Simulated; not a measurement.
Reactions of `CC1SS1`.

Program: an electronic-structure code. Geometries: PBE0-D4/def2-TZVP. ΔE: electronic, gas phase. CBS: MP2 limit from def2 TZ/QZ plus the TZ coupled-cluster correction, frozen cores. This one scheme is used for every species, atoms too. DFT in def2-TZVPP. No spin–orbit coupling; open shells (•) take unrestricted orbitals. Spin–orbit coupling would lower the free atoms: a little for C, S. One conformer a species, not always the lowest.

```csv
reaction,PBE-D4 (kcal/mol),ωB97M-V (kcal/mol),MP2/CBS(def2) (kcal/mol),r2SCAN-D4 (kcal/mol)
`CC1SS1` + H₂ → `C1SS1` + CH₄,-11.7,-12.8,-10.6,-12.4
`CC1SS1` → `C=C(S)S`,9.1,8.7,11.9,8.2
`CC1SS1` + `C[NH][AlH][SH]` → `C[N](C)[AlH][SH]` + `C1SS1`,10.3,10.6,11.9,10.8
`CC1SS1` → `C1CSS1`,5.8,4.6,7.7,6.7
`CC1SS1` → `C1SS1` + `[CH2]` (triplet),109.6,108.3,112.0,102.7
`CC1SS1` → 2 C• + 4 H• + 2 S•,714.3,695.9,706.7,695.7
`CC1SS1` + `C=C=CCl` → `CC=C=CCl` + `C1SS1`,1.0,1.2,1.8,1.2
```

(1) Give the CCSD(T)/CBS values in the same order. (Best estimate.)

Largest T1 diagnostic: 0.012, for `C=C(S)S`.

Answers

(1) The program gave: -12.1, 8.9, 11.0, 5.3, 108.1, 690.9, 1.4 kcal/mol.

Wall-clock times of runs on species here: PBE0-D4/def2-TZVP vibrational analysis (9 runs), 0.15 s to 5.3 min each. They ran on 2 threads of various AMD EPYC and Arm Neoverse processors (where recorded). Some shared hosts; development build.
